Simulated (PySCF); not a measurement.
Gas-phase equilibrium of 1 mol NH3, 9.5 mol H2 at 1400 K and 0.100 bar, among 8 species (NH, N2, H, H2, N2H2, N, NH3, NH2). Only gases are allowed; each row takes one source of thermochemistry for all species, and Cantera finds the minimum.

Computed with PySCF and rigid-rotor harmonic-oscillator thermochemistry at 1 bar. Table values come from the NASA 1993 polynomials. † marks an energy on the PBE0/def2-TZVP geometry and frequencies; other levels use their own. MP2 and CCSD(T) freeze the core. 6-31G* has spherical d functions here. Open shells (unrestricted) among the columns below: H (multiplicity 2), N (multiplicity 4); the rest are closed-shell singlets. MP2 isn't extrapolated to the basis-set limit. CCSD(T) isn't extrapolated to the basis-set limit. The harmonic model lacks anharmonicity and excited electronic states, which grow with temperature; levels with a mode under 35 cm⁻¹ are left out.

Molecules larger than those listed are left out. Table species left out: N2H4.

Mole fractions:

| thermochemistry | x H2 | x N2 | x H | x NH3 | x N |
|---|---|---|---|---|---|
| table | 0.96 | 0.043 | 1.5e-5 | 1.7e-6 | <1e-12 |
| CCSD(T)/def2-SVP† | 0.96 | 0.043 | 4.7e-5 | 2.1e-7 | <1e-12 |
| CCSD(T)/def2-TZVPP† | 0.96 | 0.043 | 1.9e-5 | 9.3e-7 | <1e-12 |
| HF/6-31G* | 0.95 | 0.043 | 0.0025 | 1.3e-7 | 6.9e-6 |
| MP2/def2-SVP† | 0.96 | 0.043 | 0.00012 | 2.0e-7 | <1e-12 |
| PBE0/def2-QZVP† | 0.96 | 0.043 | 3.9e-5 | 1.4e-5 | <1e-12 |
| r2SCAN/def2-TZVP† | 0.96 | 0.043 | 2.3e-5 | 2.4e-6 | <1e-12 |
The most sensitive of these is N: it spans a factor of 10^6.8 over these rows; at this temperature one factor of ten is RT ln 10 = 27 kJ/mol.
